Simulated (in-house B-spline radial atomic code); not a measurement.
Settings and results of a run for Ra²⁶⁺. Level of theory: scalar-relativistic (X2C) M06-2X, spin-polarised, spherical fractional occupations, Fermi nucleus of rms radius 5.7211 fm; calculated with a radial B-spline atomic code at the basis-set limit.

Command:
```bash
python run_scf.py task.json out
```
Settings (nuclear radius in fm, mass in u):
```
Z                88
configuration    [Kr] 4d10 4f14 5s2
hamiltonian      x2c
method           m062x
spin_polarised   True
nucleus          fermi
rms_radius       5.7211
atomic_mass      226.02541
speed_of_light   137.035999084
```

Output (hartree, bohr):
```
 radial grid: 61 intervals, B-splines of order 8, outer radius 5.4307 bohr

 iter        energy (Eh)    residual
    1      -24701.636830    3.16e-01
    2      -24701.658907    8.95e-03
    3      -24701.659347    2.27e-03
    4      -24701.659367    8.07e-04
    5      -24701.659368    4.45e-04
    6      -24701.659370    4.88e-04
    7      -24701.659370    4.30e-04
    8      -24701.659371    3.41e-04
    9      -24701.659372    2.43e-04
   10      -24701.659369    1.89e-04
   11      -24701.659369    1.99e-04
   12      -24701.659372    1.88e-04
   13      -24701.659368    5.17e-04
   14      -24701.659372    4.66e-04
   15      -24701.659372    3.96e-04
   26      -24701.659371    4.08e-04
   27      -24701.659372    5.19e-04
   28      -24701.659372    5.13e-04
   29      -24701.659371    5.19e-04
   30      -24701.659373    3.84e-04
   31      -24701.659374    3.55e-04
   32      -24701.659374    1.80e-04
   33      -24701.659374    9.26e-05
   34      -24701.659374    3.52e-05
   35      -24701.659374    1.94e-05
   36      -24701.659374    1.98e-05
   37      -24701.659374    1.18e-05
   38      -24701.659374    4.02e-06
   39      -24701.659374    1.90e-06
   40      -24701.659374    5.30e-07

 total energy                    -24701.65937
 kinetic                           29642.9918
 electron-nucleus                 -61652.5305
 Hartree                            7732.4960
 exact exchange                     -224.8744
 exchange-correlation               -199.7423

 orbital      occ     eigenvalue          <r>       <r^2>       <1/r>       r_max
 1s up      1.000     -3852.3340    0.0136509 0.000267189     129.471    0.007726
 1s down    1.000     -3852.3340    0.0136509 0.000267189     129.471    0.007726
 2s up      1.000      -730.9977    0.0602322  0.00436844     30.7744     0.05144
 2s down    1.000      -730.9977    0.0602322  0.00436844     30.7744     0.05144
 2p up      3.000      -624.5765    0.0555968  0.00380298     23.3537     0.04279
 2p down    3.000      -624.5765    0.0555968  0.00380298     23.3537     0.04279
 3s up      1.000      -200.9444     0.157158    0.028415     10.9344       0.146
 3s down    1.000      -200.9444     0.157158    0.028415     10.9344       0.146
 3p up      3.000      -170.7595     0.159832   0.0297558     9.00139      0.1469
 3p down    3.000      -170.7595     0.159832   0.0297558     9.00139      0.1469
 3d up      5.000      -140.8829     0.145941   0.0249167     8.20936        0.12
 3d down    5.000      -140.8829     0.145941   0.0249167     8.20936        0.12
 4s up      1.000       -67.7807     0.341753    0.131908     4.62168      0.3255
 4s down    1.000       -67.7807     0.341753    0.131908     4.62168      0.3255
 4p up      3.000       -57.6783     0.363732    0.150259     3.92993      0.3439
 4p down    3.000       -57.6783     0.363732    0.150259     3.92993      0.3439
 4d up      5.000       -46.3766     0.376932    0.163257     3.51946      0.3475
 4d down    5.000       -46.3766     0.376932    0.163257     3.51946      0.3475
 4f up      7.000       -34.3764     0.371522    0.160441     3.18388      0.3023
 4f down    7.000       -34.3764     0.371522    0.160441     3.18388      0.3023
 5s up      1.000       -30.7293     0.672128    0.503044     2.18891      0.6598
 5s down    1.000       -30.7293     0.672128    0.503044     2.18891      0.6598
```

Run time, properties included: 2.8 s on 1 thread of AMD EPYC 7R13 Processor (shared host).

States collapsed into the nucleus by a negative tau potential were left out of the aufbau.

One-electron X2C: radii and densities carry no picture-change correction, so inner-shell <1/r> comes out high (for 1s by about 2 % at Z = 33, 5 % at 54, 10 % at 75, 30 % at 118) and <r> low.
